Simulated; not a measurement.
A set of 12 reactions (ligand exchange), with CCSD(T)/CBS values in kJ/mol:

```json
{"reaction": "`CB[Si](F)(F)F` + `CC(C)(C)N` → `CC(C)(C)N[Si](F)(F)F` + `BC`", "ΔE": "-94.4"}
{"reaction": "`N[SiH2][SiH2][SiH3]` + `[SiH3][NH][AlH][Cl]` → `[SiH3][N]([SiH3])[AlH][Cl]` + `N[SiH2][SiH3]`", "ΔE": "-47.9"}
{"reaction": "`F[SiH2]F` + `CN[SiH2]F` → `CN([SiH2]F)[SiH2]F` + H–F", "ΔE": "75.5"}
{"reaction": "`B[C](=C)[AlH2]` + `F[SiH2]N[SiH3]` → `BN([SiH3])[SiH2]F` + `C=[CH][AlH2]`", "ΔE": "-100.4"}
{"reaction": "`O[BH][GeH3]` + CH₃OH → `COBO` + GeH₄", "ΔE": "-152.3"}
{"reaction": "`B[C](=C)[AlH2]` + `C[SiH2]BN` → `C[SiH2]B[NH][AlH2]` + `BC=C`", "ΔE": "-70.8"}
{"reaction": "`CC(F)[SiH3]` + `C[SiH2][AlH][OH]` → `C[SiH2][AlH][O][SiH3]` + `CCF`", "ΔE": "-133.0"}
{"reaction": "`[NH2][AlH][SiH3]` + `OC[SiH2]Cl` → `[SiH3]OC[SiH2]Cl` + `[NH2][AlH2]`", "ΔE": "-79.3"}
{"reaction": "`CC(C)[NH][In]([Cl])[Cl]` + CH₃SH → `C[S][In]([Cl])[Cl]` + `CC(C)N`", "ΔE": "-68.6"}
{"reaction": "`FC([SiH3])Cl` + `[SH][AlH][SH]` → `[SiH3][S][AlH][SH]` + `FCCl`", "ΔE": "-83.4"}
{"reaction": "`[SiH3][Se][GeH3]` + `C[SiH2]O` → `C[SiH2]O[SiH3]` + `[GeH3][SeH]`", "ΔE": "-37.7"}
{"reaction": "`[NH2][Zn][O][SiH3]` + `O=C[SiH](O)Cl` → `O=C[SiH](Cl)O[SiH3]` + `[NH2][Zn][OH]`", "ΔE": "5.5"}
```

Program: an electronic-structure code. Geometries: PBE0-D4/def2-TZVP. ΔE: electronic, gas phase. CBS: MP2 limit from def2 TZ/QZ plus the TZ coupled-cluster correction, frozen cores. This one scheme is used for every species. DFT in def2-TZVPP. B3LYP here is the variant with VWN-RPA as its local correlation; programs differ in this. def2 core potentials past Kr. For Ge, In, Se outer-core shells are correlated without core-valence functions, which leaves a few kJ/mol of doubt a bond. Scalar relativity is left out up to krypton. Each species was taken in one conformer, which may not be the lowest.

Problem. Give the mean, mean absolute and largest difference (level minus CCSD(T)/CBS, kJ/mol) for: PBE0-D4, B3LYP-D4, B2PLYP, PBE, r2SCAN, PBE0, B3LYP, HF/def2-TZVPP, SCS-MP2/def2-TZVPP, HF/def2-QZVPP, SCS-MP2/def2-QZVPP, HF/CBS(def2), MP2/CBS(def2), CCSD/CBS(def2). (An estimate is asked.)

Solution. Computed: 
```json
{"level": "PBE0-D4", "mean": "4.3", "mean absolute": "6.7", "largest": "19.5"}
{"level": "B3LYP-D4", "mean": "-1.3", "mean absolute": "3.2", "largest": "-7.0"}
{"level": "B2PLYP", "mean": "-0.5", "mean absolute": "4.8", "largest": "12.7"}
{"level": "PBE", "mean": "10.5", "mean absolute": "12.2", "largest": "28.7"}
{"level": "r2SCAN", "mean": "2.0", "mean absolute": "4.6", "largest": "10.0"}
{"level": "PBE0", "mean": "6.4", "mean absolute": "8.6", "largest": "20.6"}
{"level": "B3LYP", "mean": "2.2", "mean absolute": "7.2", "largest": "19.7"}
{"level": "HF/def2-TZVPP", "mean": "-7.8", "mean absolute": "14.9", "largest": "27.8"}
{"level": "SCS-MP2/def2-TZVPP", "mean": "-3.8", "mean absolute": "5.1", "largest": "-14.1"}
{"level": "HF/def2-QZVPP", "mean": "-8.6", "mean absolute": "15.8", "largest": "-29.7"}
{"level": "SCS-MP2/def2-QZVPP", "mean": "-3.9", "mean absolute": "4.9", "largest": "-14.8"}
{"level": "HF/CBS(def2)", "mean": "-8.7", "mean absolute": "16.0", "largest": "-30.0"}
{"level": "MP2/CBS(def2)", "mean": "-2.9", "mean absolute": "3.8", "largest": "-10.5"}
{"level": "CCSD/CBS(def2)", "mean": "-0.9", "mean absolute": "1.9", "largest": "4.1"}
```

The largest T1 diagnostic in the set is 0.017, for `[NH2][Zn][OH]` (customary mark 0.02).

CCSD(T)/CBS is a level of theory with its own doubt, and the functionals carry their triple-zeta basis error, so these figures describe this set and don't rank the functionals.

Wall times of runs on species here (2 to 19 atoms): PBE0-D4/def2-TZVPP single point (47 runs), 0.15 to 15 s each on 2 to 5 threads, plus one NVIDIA H100 GPU for 4 of the runs; B3LYP-D4/def2-TZVPP single point (47 runs), 0.25 to 13 s each on 2 to 5 threads, plus one NVIDIA H100 GPU for 4 of the runs; CCSD(T)/def2-QZVPP single point (13 runs), 0.75 to 87 s each on 2 to 4 threads, plus one NVIDIA H100 GPU for 6 of the runs; PBE0-D4/def2-TZVP relaxation (46 runs), 0.76 s to 2.7 min each on 2 to 5 threads, plus one NVIDIA H100 GPU for 5 of the runs; CCSD(T)/def2-TZVPP single point (45 runs), 0.25 s to 13 min each on 2 to 5 threads, plus one NVIDIA H100 GPU for 8 of the runs; PBE0-D4/def2-TZVP vibrational analysis (39 runs), 1.2 s to 6.1 min each on 2 to 4 threads, plus one NVIDIA H100 GPU for 3 of the runs. They ran on various AMD EPYC, Arm Neoverse and Intel Xeon processors (where recorded). Some hosts and some GPUs were shared, so the times are rough. The program was a development build.
